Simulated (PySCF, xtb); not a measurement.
C4H8BN, SMILES C1B([C@@H](N=1)C)C.

GFN2-xTB in xtb at its own geometry gives an orbital gap of 2.83 eV and a dipole moment of 1.44 D.

Geometry optimised at PBE0-D3(BJ)/def2-SVP. The structure was generated by enumeration; whether it is a known compound was not checked.

Question: What does PBE/def2-TZVP (PySCF) give? (The exact figures need the calculation; the answer reports its results.)

Answer: gap 3.33 eV (levels -5.57 and -2.24 eV), dipole 1.17 D.
